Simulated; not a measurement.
Born–Oppenheimer molecular dynamics of CH5ClGe (8 atoms, charge 0, multiplicity 1). It starts at the highest image of a converged band. Of that band: Neighbouring images differ by up to 1.3 eV, so the band resolves the path poorly. A vibrational analysis at the climbing image gives one clearly imaginary mode, 1420i cm⁻¹: a first-order saddle point.

The calculation used an electronic-structure code, RHF/def2-SVP.

```yaml
ensemble: NVE (velocity Verlet)
time_step: 0.5 fs
steps_asked: 200
starting_velocities_drawn_for: 300 K
seed: 3844
```

First frame:

```xyz
8
Properties=species:S:1:pos:R:3
Ge 0.142 0.095 -0.505
Cl 1.433 -0.241 1.788
H 1.652 0.110 0.251
H -0.872 1.188 -0.096
C -0.896 -1.566 -0.658
H -1.525 -1.707 0.222
H -1.547 -1.491 -1.534
H -0.242 -2.427 -0.779
```

Problem. What does the run give?

Solution. The run went to its last step.

```json
{
 "steps done": "200",
 "time covered": "100 fs",
 "mean temperature over the second half": "1080 K",
 "spread of the potential energy over the second half": "13.6 meV per atom",
 "mean potential energy of the second half above the start": "-75.6 meV per atom"
}
```

The conserved energy stayed within 0.2 meV per atom of its start (net change -0.093 meV per atom), so the integration is sound. The kinetic energy rose, since the run started high on the potential surface and went downhill. It ends in pieces (CH4Ge + ClH), so much of that is their flight and rotation, not heat. A run of 0.1 ps of so small a system gives no equilibrium averages. The orbitals stay closed-shell, which can raise the energy where a bond breaks towards radicals; this wasn't checked here.

Problem. What happens to the structure?

Solution. Between its relaxed ends the band would form Cl2–H3 and break Ge1–Cl2, Ge1–H3. These pairs go: Cl2–H3 1.59 → 1.27 Å, Ge1–Cl2 2.65 → 3.99 Å, Ge1–H3 1.69 → 2.75 Å. In the last frame they stand as after the step (other bonds may differ from the relaxed reactants and products). It ends as CH4Ge + ClH. Pairs count as bonded within 1.25 times the sum of covalent radii (0.12 Å more for H–H). This is one draw of velocities; another would differ in detail.

Problem. How do temperature and energy run in time?

Solution. 
| time (fs) | T (K) | potential energy less start (eV) | conserved less start (meV/atom) |
| --- | --- | --- | --- |
| 0 | 300 | 0.000 | 0.00 |
| 8 | 348 | -0.037 | 0.06 |
| 16 | 767 | -0.361 | 0.10 |
| 24 | 1248 | -0.736 | -0.10 |
| 32 | 956 | -0.509 | 0.04 |
| 40 | 822 | -0.404 | 0.04 |
| 48 | 902 | -0.466 | 0.08 |
| 56 | 1058 | -0.588 | -0.02 |
| 64 | 1265 | -0.749 | -0.01 |
| 72 | 1242 | -0.730 | 0.05 |
| 80 | 1039 | -0.573 | 0.06 |
| 88 | 986 | -0.532 | 0.08 |
| 96 | 971 | -0.521 | -0.08 |

Run time: 2.8 min on 1 thread of AMD EPYC 9R45 96-Core Processor (Zen 5), with other jobs on the host, peak memory 0.19 GiB.
